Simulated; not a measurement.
Exchange energies: the exact (Fock) value of the Kohn-Sham orbitals and density-functional approximations, in hartree. Species: Hg2+ [Xe] 4f14 5d10; Mo27+ [Ne] 3s2 3p3; Rn [Rn]; Rb4+ [Ar] 3d10 4s2 4p3; At7+ [Xe] 4f14 5d10. Calculated with a radial shooting solver on a logarithmic mesh with Libxc functionals: non-relativistic Kohn-Sham, r2SCAN, spin-polarised, spherical densities, point nucleus; meta-GGA in the generalised Kohn-Sham scheme. Every spin shell is full or empty, so the densities are truly spherical. Functionals are evaluated on that one density, not self-consistently.

| functional | Hg2+ | Mo27+ | Rn | Rb4+ | At7+ |
|---|---|---|---|---|---|
| exact | -344.859 | -79.5162 | -387.410 | -96.5258 | -378.129 |
| LDA | -331.71 | -73.879 | -372.95 | -91.185 | -363.80 |
| B88 | -345.05 | -79.566 | -387.46 | -96.578 | -378.10 |
| PW91 | -344.98 | -79.458 | -387.38 | -96.530 | -378.01 |
| AM05 | -332.41 | -74.554 | -373.66 | -91.630 | -364.56 |
| B86b | -344.83 | -79.580 | -387.20 | -96.573 | -377.84 |
| APBE | -345.67 | -79.932 | -388.11 | -96.920 | -378.73 |
| SCAN | -345.04 | -79.704 | -387.46 | -96.756 | -378.15 |
| r2SCAN | -344.26 | -79.451 | -386.55 | -96.496 | -377.29 |
| MVS | -345.18 | -79.288 | -387.59 | -96.569 | -378.36 |

Timing: 5 timed runs behind this took 0.16 to 0.37 s of wall time each (median 0.35 s), on one thread (processor not recorded).
